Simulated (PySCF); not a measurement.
Computed structure and properties of [Tl(OCH3)2]+

System: [Tl(OCH3)2]+ (singlet); start: displaced along the imaginary mode (Cs). Method: PySCF 2.14.0, RKS B3LYP, Tl def2-SVP with ECP60, O def2-SVP, C def2-SVP, H def2-SVP; non-relativistic Hamiltonian with scalar-relativistic core potentials where named; density fitting; no spin-orbit coupling.

Input of the relaxation:

```python
mol = gto.M(atom='''
Tl    -0.00000    -0.00425     0.05578
O      1.99846     0.05029     0.34518
C      2.99144    -0.02476    -0.69699
H      2.58093     0.21899    -1.71821
H      3.75587     0.76068    -0.43128
H      3.45186    -1.05110    -0.70189
O     -1.99846     0.05029     0.34518
C     -2.99144    -0.02476    -0.69699
H     -2.58093     0.21899    -1.71821
H     -3.45186    -1.05110    -0.70189
H     -3.75587     0.76068    -0.43128''',
    basis={'Tl': 'def2-SVP', 'O': 'def2-SVP', 'C': 'def2-SVP', 'H': 'def2-SVP'},
    ecp={'Tl': 'def2-SVP'},
    charge=1, spin=0)
mf = dft.RKS(mol, xc='B3LYP')
mf.grids.atom_grid = (50, 194)
mf = mf.density_fit()  # fitting sets: Tl def2-universal-JKFIT, O def2-universal-JKFIT, C def2-universal-JKFIT, H def2-universal-JKFIT
mf.conv_tol = 1e-08; mf.max_cycle = 55
mf.kernel(dm0)  # dm0: converged density of the start geometry
# quasi-Newton relaxation in Cartesian coordinates to a largest gradient under 0.00045 Eh/bohr, steps kept in the point group
```

Run from Python with OMP_NUM_THREADS=2; the lines above give its settings. Where DIIS fails, smearing, a level shift and second-order steps follow.
It took 89 s on 2 threads of Intel(R) Xeon(R) Platinum 8488C (Sapphire Rapids) (shared host), from the converged density of the start.

Course of the relaxation:

```json
{"step": "0", "energy above end (eV)": "0.1952", "largest force component within the symmetry (eV/Å)": "0.720"}
{"step": "1", "energy above end (eV)": "0.1197", "largest force component within the symmetry (eV/Å)": "0.113"}
{"step": "2", "energy above end (eV)": "0.1020", "largest force component within the symmetry (eV/Å)": "0.093"}
{"step": "3", "energy above end (eV)": "0.0810", "largest force component within the symmetry (eV/Å)": "0.157"}
{"step": "4", "energy above end (eV)": "0.0670", "largest force component within the symmetry (eV/Å)": "0.206"}
{"step": "5", "energy above end (eV)": "0.0547", "largest force component within the symmetry (eV/Å)": "0.191"}
{"step": "6", "energy above end (eV)": "0.0377", "largest force component within the symmetry (eV/Å)": "0.128"}
{"step": "7", "energy above end (eV)": "0.0226", "largest force component within the symmetry (eV/Å)": "0.215"}
{"step": "12", "energy above end (eV)": "0.0007", "largest force component within the symmetry (eV/Å)": "0.056"}
{"step": "13", "energy above end (eV)": "0.0005", "largest force component within the symmetry (eV/Å)": "0.024"}
{"step": "14", "energy above end (eV)": "0.0003", "largest force component within the symmetry (eV/Å)": "0.012"}
{"step": "15", "energy above end (eV)": "0.0001", "largest force component within the symmetry (eV/Å)": "0.016"}
{"step": "16", "energy above end (eV)": "-0.0001", "largest force component within the symmetry (eV/Å)": "0.011"}
{"step": "17", "energy above end (eV)": "0.0000", "largest force component within the symmetry (eV/Å)": "0.003"}
```
(The steps between are left out.)

Relaxed geometry (Cs):

```xyz
11

Tl    0.0000    0.2676   -0.0434
O     2.0137    0.4317    0.2279
C     2.9816   -0.0722   -0.6925
H     2.9107    0.3902   -1.6895
H     3.9399    0.2395   -0.2366
H     2.9719   -1.1710   -0.7629
O    -2.0137    0.4317    0.2279
C    -2.9816   -0.0722   -0.6925
H    -2.9107    0.3902   -1.6895
H    -2.9719   -1.1710   -0.7629
H    -3.9399    0.2395   -0.2366
```

| contact | Å |
| --- | --- |
| Tl1–O2 (OCH3) | 2.038 |
| Tl1–O7 (OCH3) | 2.038 |

On the finer grid (75, 302):

```
HOMO                                                          : -12.86 eV
LUMO                                                          : -9.23 eV
Dipole about the centre of mass                               : 3.00 D
Set of Mulliken populations of Tl1 outside the core potential : s 3.37, p 6.56, d 10.04
D3(BJ) dispersion energy (not in the energies)                : -0.332 eV
```

```csv
atom,Mulliken (e),Löwdin (e),spin (e)
Tl1,1.03,0.85,0.00
O2,-0.41,-0.17,0.00
C3,0.15,0.10,0.00
H4,0.07,0.04,0.00
H5,0.10,0.07,0.00
H6,0.07,0.04,0.00
O7,-0.41,-0.17,0.00
C8,0.15,0.10,0.00
H9,0.07,0.04,0.00
H10,0.07,0.04,0.00
H11,0.10,0.07,0.00
```

On the grid (50, 194), as all that follows. Harmonic modes: 1 unstable but soft, so probably a saddle point, though modes this soft are near the noise (counted below −25 cm⁻¹); lowest -34 cm⁻¹ (negative: unstable), highest 3137 cm⁻¹, zero-point energy 2.210 eV.

Taking off one OCH3 (charge -1, singlet; the rest: singlet) in vacuum, both parts rigid, costs 17.52 eV; the small basis without counterpoise inflates it. Most of it is the attraction of opposite charges; other ways to part are cheaper, and one spin state was tried for the rest.

Rigid scan of OCH3 along the line from its metal:

| distance to O2 (Å) | energy (eV) |
| --- | --- |
| 1.74 | 1.224 |
| 1.84 | 0.442 |
| 1.94 | 0.091 |
| 2.04 | 0.000 |
| 2.14 | 0.063 |
| 2.24 | 0.213 |
| 2.44 | 0.614 |
| 2.74 | 1.211 |
| 3.14 | 1.804 |
| 3.64 | 2.251 |

One start shape was tried, so this needn't be the lowest isomer.
